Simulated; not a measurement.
All-electron atom: B4+ in 1s1 (the NIST ground configuration). Calculated with a radial shooting solver on a logarithmic mesh with Libxc functionals: non-relativistic Kohn-Sham, r2SCAN, spin-polarised, spherical densities, point nucleus; open shells are filled with parallel spins first; meta-GGA in the generalised Kohn-Sham scheme.

Normalised radial functions P(r) = r R(r), r in bohr:

r	1s up
0.01259	0.2649
0.01363	0.2854
0.01465	0.3052
0.01587	0.3286
0.01706	0.3510
0.01848	0.3776
0.01986	0.4030
0.02151	0.4329
0.02312	0.4615
0.02504	0.4952
0.02691	0.5272
0.02892	0.5608
0.03133	0.6003
0.03367	0.6375
0.03648	0.6810
0.0392	0.7219
0.04246	0.7693
0.04563	0.8137
0.04943	0.8648
0.05312	0.9123
0.05755	0.9666
0.06185	1.0166
0.067	1.0732
0.072	1.1247
0.07737	1.1764
0.08382	1.2338
0.09007	1.2849
0.09758	1.3405
0.1049	1.3888
0.1136	1.4399
0.1221	1.4829
0.1322	1.5264
0.1421	1.5611
0.154	1.5936
0.1654	1.6166
0.1778	1.6329
0.1926	1.6423
0.207	1.6422
0.2242	1.6318
0.241	1.6126
0.261	1.5799
0.2805	1.5402
0.3039	1.4845
0.3266	1.4244
0.3538	1.3471
0.3802	1.2689
0.4118	1.1737
0.4426	1.0821
0.4756	0.9864
0.5152	0.8773
0.5537	0.7786
0.5998	0.6707
0.6446	0.5770
0.6983	0.4788
0.7504	0.3973
0.8129	0.3158
0.8736	0.2513
0.9464	0.1899
1.017	0.1440
1.102	0.1027
1.184	0.0736

1s up: eigenvalue -312.05 eV, 0 radial nodes, <r> = 0.301 bohr, 90 % of the charge inside 0.534 bohr.

The run behind this needed 0.04 s (wall time) on one thread (processor not recorded).
